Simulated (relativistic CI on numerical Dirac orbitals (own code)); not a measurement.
**Ac XIX: q coefficients and field-shift factors**

Method of calculation: Dirac-Coulomb-Breit CI, separate exchange-only KLI orbitals for each configuration, derivatives by finite differences, unscaled Slater integrals, QED left out (own radial code, finite nucleus).

CI space (outside the closed core [Kr] 4d10 4f14): 5s²5p⁶5d³, 5s²5p⁶5d²5f, 5s²5p⁵5d⁴, 5s²5p⁶5d²6s, 5s²5p⁶5d5f², 5s5p⁶5d⁴, 5s²5p⁶5d²6p, 5s²5p⁶5d6s². Levels of other configurations are missing.

With x = (α/α₀)² − 1 an excitation energy changes as ω = ω₀ + qx; K = 2q/ω₀ is the relative enhancement. Terms are leading LS components, so labels can repeat. The field-shift factor is F = δν/δ⟨r²⟩ for the transition from the lowest level.

Lowest level 5s²5p⁶5d³ ⁴F3/2.

| Level | ω₀ (cm⁻¹) | q (cm⁻¹) | F (GHz/fm²) |
| --- | --- | --- | --- |
| 5s²5p⁶5d³ ⁴F5/2 | 49692 | 60940 | 5.71 |
| 5s²5p⁶5d³ ⁴P3/2 | 60656 | 57550 | 5.43 |
| 5s²5p⁶5d³ ⁴F7/2 | 66644 | 64890 | 6.24 |
| 5s²5p⁶5d³ ⁴P1/2 | 68747 | 59670 | 5.48 |
| 5s²5p⁶5d³ ²G9/2 | 70033 | 60920 | 6.33 |
| 5s²5p⁶5d³ ⁴P5/2 | 101568 | 73480 | 6.8 |
| 5s²5p⁶5d³ ⁴F7/2 | 116495 | 118900 | 11.5 |
| 5s²5p⁶5d³ ⁴F9/2 | 123847 | 123100 | 12.4 |
| 5s²5p⁶5d³ ⁴P3/2 | 129591 | 121700 | 11.1 |
| 5s²5p⁶5d³ ²P1/2 | 134327 | 122000 | 12.6 |
| 5s²5p⁶5d³ ²D5/2 | 140900 | 113400 | 9.71 |
| 5s²5p⁶5d³ ²H11/2 | 142197 | 122200 | 13.1 |
| 5s²5p⁶5d³ ²F5/2 | 150315 | 125200 | 11.6 |
| 5s²5p⁶5d³ ²F7/2 | 155334 | 120500 | 11.8 |
| 5s²5p⁶5d³ ²D3/2 | 179871 | 136700 | 15.4 |
| 5s²5p⁶5d³ ²G9/2 | 188394 | 183500 | 18.1 |
| 5s²5p⁶5d³ ²D3/2 | 212642 | 170500 | 16.5 |
| 5s²5p⁶5d³ ²D5/2 | 228272 | 178200 | 18.9 |
| 5s²5p⁵5d⁴ ⁴P°3/2 | 706128 | 38230 | 27.1 |
| 5s²5p⁵5d⁴ ⁶D°5/2 | 739593 | 100200 | 32.8 |
| 5s²5p⁵5d⁴ ⁶D°7/2 | 752437 | 111400 | 34.2 |
| 5s²5p⁵5d⁴ ⁶D°1/2 | 756860 | 102100 | 30.4 |
| 5s²5p⁵5d⁴ ⁴F°9/2 | 758147 | 106100 | 34.5 |

At this charge energies of transitions that change n are usually good to better than 1 %, and those within a shell (Δn = 0) to a few per cent. Terms inside the open d or f shell come out 10 to 20 % too wide with unscaled integrals.

(1) Which transition from the lowest level has the largest |K|?

## Answers

(1) 5s²5p⁶5d³ ⁴F5/2 at 49692 cm⁻¹, K = 2.45.
